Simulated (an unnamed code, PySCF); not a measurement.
C₄H₇FO, SMILES CCO/C=C\F. Atoms are numbered in the order given.

```xyz
13

C     -2.5046     0.4880     0.1494
C     -1.0149     0.3005     0.3435
O     -0.4826    -0.2311    -0.8717
C      0.8335    -0.4920    -0.9621
C      1.8300    -0.3451    -0.0786
F      1.6888     0.1334     1.1765
H     -2.9586     0.8978     1.0648
H     -2.7041     1.1828    -0.6808
H     -2.9903    -0.4724    -0.0818
H     -0.5171     1.2569     0.5777
H     -0.8025    -0.3932     1.1746
H      1.0997    -0.8934    -1.9438
H      2.8583    -0.6134    -0.3273
```

The structure is a stationary point at B3LYP-D3(BJ)/def2-SVP. The structure was generated by enumeration; whether it is a known compound was not checked. The values are those of a single conformer.

Two levels are set side by side: PBE-D3(BJ)/def2-SVP (unnamed code) and B3LYP-D3(BJ)/def2-SVP (unnamed code). Each level has its own optimised geometry; the coordinates shown are those of the second. Frequencies come from the Hessian of PySCF at each geometry. Differences are taken from unrounded values.

```
quantity                            B3LYP-D3(BJ)
----------------------------------  ------------
mean bond length (Å)                       1.223
bond C1–C2 (Å)                             1.514
bond C2–O3 (Å)                             1.429
bond O3–C4 (Å)                             1.345
bond C4–C5 (Å)                             1.340
bond C5–F6 (Å)                             1.351
bond C1–H7 (Å)                             1.101
bond C1–H8 (Å)                             1.101
bond C1–H9 (Å)                             1.101
bond C2–H10 (Å)                            1.103
bond C2–H11 (Å)                            1.103
bond C4–H12 (Å)                            1.093
bond C5–H13 (Å)                            1.091
highest harmonic wavenumber (cm⁻¹)          3225
mean harmonic wavenumber (cm⁻¹)             1407
zero-point energy (kcal/mol)               66.39
```

Question: What does PBE-D3(BJ) give, and how far is it from B3LYP-D3(BJ)? (The exact figures need the calculation; the answer reports its results.)

Answer: 
| quantity | PBE-D3(BJ) | PBE-D3(BJ) minus B3LYP-D3(BJ) |
|---|---|---|
| mean bond length (Å) | 1.230 | 0.007 |
| bond C1–C2 (Å) | 1.516 | 0.002 |
| bond C2–O3 (Å) | 1.436 | 0.007 |
| bond O3–C4 (Å) | 1.351 | 0.006 |
| bond C4–C5 (Å) | 1.351 | 0.011 |
| bond C5–F6 (Å) | 1.356 | 0.005 |
| bond C1–H7 (Å) | 1.108 | 0.007 |
| bond C1–H8 (Å) | 1.108 | 0.007 |
| bond C1–H9 (Å) | 1.108 | 0.007 |
| bond C2–H10 (Å) | 1.112 | 0.009 |
| bond C2–H11 (Å) | 1.112 | 0.009 |
| bond C4–H12 (Å) | 1.102 | 0.008 |
| bond C5–H13 (Å) | 1.100 | 0.009 |
| highest harmonic wavenumber (cm⁻¹) | 3148 | -76 |
| mean harmonic wavenumber (cm⁻¹) | 1368 | -39 |
| zero-point energy (kcal/mol) | 64.54 | -1.85 |

Exact exchange shortens and stiffens bonds; PBE has none. Differences between two approximate levels are no errors against the true value.
